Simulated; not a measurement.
Values are calculated unless marked as measured or tabulated.
Bh VI, 102 electrons, occupied as [Rn] 5f14 6d2.

Level of theory: scalar-relativistic Kohn-Sham, PBE, spin-unpolarised, spherical densities, point nucleus (a radial shooting solver on a logarithmic mesh with Libxc functionals).

Energy parts (hartree):
part                        energy
total                  -41564.0442
kinetic                 53650.5010
electron-nucleus      -109383.0849
Hartree                 14793.1691
exchange-correlation     -624.6294

Orbitals (lengths in bohr, moments of r in powers of bohr; r(max) is where P^2 peaks):
orbital	occ.	eigenvalue (hartree)	r(max)
1s	2	-6278.688	0.005884
2s	2	-1251.764	0.03729
2p	6	-965.1275	0.03390
3s	2	-332.3047	0.1073
3p	6	-255.4115	0.1147
3d	10	-205.1919	0.09468
4s	2	-93.71131	0.2379
4p	6	-68.83721	0.2632
4d	10	-49.70135	0.2657
4f	14	-31.25503	0.2251
5s	2	-24.54548	0.4777
5p	6	-16.41322	0.5431
5d	10	-9.61903	0.6002
5f	14	-3.38734	0.6855
6s	2	-5.66395	0.9707
6p	6	-3.61431	1.180
6d	2	-1.99703	1.533

The highest occupied level is 6d at -54.342 eV. For comparison, the ionisation energy in NIST's Atomic Spectra Database is 62.1 eV (semi-empirical). In exact Kohn-Sham theory the highest level is minus the ionisation energy, but local and semilocal functionals leave it too shallow, through self-interaction and a potential that decays too fast; potentials with the right tail come closer. The density falls to 0.001 e/bohr^3 at r = 3.18 bohr.

Beside tabulated values, note that spin-unpolarised runs miss the spin-polarisation part of the exchange energy of open shells, and scalar-relativistic runs lack spin-orbit coupling.

The run behind this needed 0.22 s on one thread (processor not recorded).
